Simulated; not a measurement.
Reactions of CH8SSi2, SMILES `CS[SiH2][SiH3]`.

Program: an electronic-structure code. Geometries: PBE0-D4/def2-TZVP. ΔE: electronic, gas phase. CBS: MP2 limit from def2 TZ/QZ plus the TZ coupled-cluster correction, frozen cores. This one scheme is used for every species. DFT in def2-TZVPP. For Br outer-core shells are correlated without core-valence functions, which leaves a few kJ/mol of doubt a bond. Scalar relativity is left out up to krypton. One conformer a species, not always the lowest.

```json
{"reaction": "`CS[SiH2][SiH3]` + `OB[SiH3]` → `[SiH3]BO[SiH3]` + `CS[SiH3]`", "PBE0-D4 (eV)": "-0.61", "HF/CBS(def2) (eV)": "-1.12"}
{"reaction": "`CS[SiH2][SiH3]` + `N[SiH3]` → `CS[SiH2][SiH2]N` + SiH₄", "PBE0-D4 (eV)": "-0.01", "HF/CBS(def2) (eV)": "0.10"}
{"reaction": "`CS[SiH2][SiH3]` + `CC=C=N` → `CS[SiH3]` + `CC([SiH3])=C=N`", "PBE0-D4 (eV)": "-0.07", "HF/CBS(def2) (eV)": "-0.23"}
{"reaction": "`CS[SiH2][SiH3]` + `NBBr` → `CNBBr` + `[SiH3][SiH2]S`", "PBE0-D4 (eV)": "0.20", "HF/CBS(def2) (eV)": "0.14"}
{"reaction": "`CS[SiH2][SiH3]` + `N[SiH2][AlH2]` → `CS[SiH2][SiH2]N` + `[AlH2][SiH3]`", "PBE0-D4 (eV)": "-0.10", "HF/CBS(def2) (eV)": "-0.01"}
{"reaction": "`CS[SiH2][SiH3]` + `CC(O)O` → `CC(O)O[SiH3]` + `CS[SiH3]`", "PBE0-D4 (eV)": "-0.58", "HF/CBS(def2) (eV)": "-1.02"}
{"reaction": "`CS[SiH2][SiH3]` + `[CH3][AlH][OH]` → `[CH3][AlH][O][SiH2][SiH3]` + CH₃SH", "PBE0-D4 (eV)": "-0.37", "HF/CBS(def2) (eV)": "-0.72"}
{"reaction": "`CS[SiH2][SiH3]` + `C=CB(C)BCl` → `C=CB(C)[SiH3]` + `CS[SiH2]BCl`", "PBE0-D4 (eV)": "0.28", "HF/CBS(def2) (eV)": "0.34"}
{"reaction": "`CS[SiH2][SiH3]` + `CC#CS` → `CC#CS[SiH3]` + `CS[SiH3]`", "PBE0-D4 (eV)": "-0.50", "HF/CBS(def2) (eV)": "-0.66"}
{"reaction": "`CS[SiH2][SiH3]` + `BNC` → `BN(C)[SiH2][SiH3]` + CH₃SH", "PBE0-D4 (eV)": "0.32", "HF/CBS(def2) (eV)": "0.22"}
```

(1) Give the CCSD(T)/CBS values in the same order. (An estimate is asked.)

Largest T1 diagnostic: 0.014, for `OB[SiH3]`.

## Answers

(1) Computed: -0.81, 0.00, -0.16, 0.20, -0.09, -0.76, -0.46, 0.26, -0.58, 0.23 eV.

Wall times of runs on species here (5 to 15 atoms): PBE0-D4/def2-TZVPP single point (26 runs), 0.35 to 6 s each on 2 to 4 threads, plus one NVIDIA H100 GPU for one of the runs; PBE0-D4/def2-TZVP vibrational analysis (18 runs), 7.5 s to 4.5 min each on 2 to 4 threads. They ran on various AMD EPYC, Arm Neoverse and Intel Xeon processors (where recorded). Some hosts and some GPUs were shared, so the times are rough. The program was a development build.
